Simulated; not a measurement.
Coupled-cluster diagnostics for SiH3(NHiPr) (C₃H₁₁NSi).

Geometry of the singlet (r2SCAN-D4/def2-SVP):

```tsv
atom	x (Å)	y (Å)	z (Å)
C1	-0.299	0.513	0.655
C2	-1.749	0.325	0.201
C3	0.449	1.475	-0.262
N4	0.421	-0.757	0.749
Si5	1.270	-1.575	-0.527
H6	0.491	-1.794	-1.795
H7	2.517	-0.853	-0.926
H8	1.630	-2.911	0.034
H9	0.038	-1.369	1.465
H10	-0.314	0.964	1.667
H11	-1.784	-0.094	-0.819
H12	-2.300	1.280	0.201
H13	-2.282	-0.372	0.869
H14	0.484	1.089	-1.297
H15	-0.056	2.452	-0.296
H16	1.483	1.626	0.082
```

Correlated methods freeze 9 core orbitals. Another isomer (singlet) lies 0.40 eV lower at PBE0-D4/def2-TZVP; other spin states weren't run for this one.

(1) Estimate the CCSD(T) correlation energy, the shares of MP2 and (T), T1 and the reference's ⟨S²⟩ for: charge 0, singlet, own geometry in def2-SVP; and the rough time on 4 threads of Intel Xeon on a shared host.

Results:

(1) 
```csv
state,basis,correlation (eV),MP2 share (%),(T) share (%),T1,⟨S²⟩ (pure),wall time
"charge 0, singlet, own geometry",def2-SVP,-21.948,88.3,2.8,0.009,0.00 (0.00),7.5 s
```
Customary marks for T1 are 0.02 (closed shells), 0.045 (open shells) and about 0.05 (3d metals). T1 stays under 0.02 throughout.
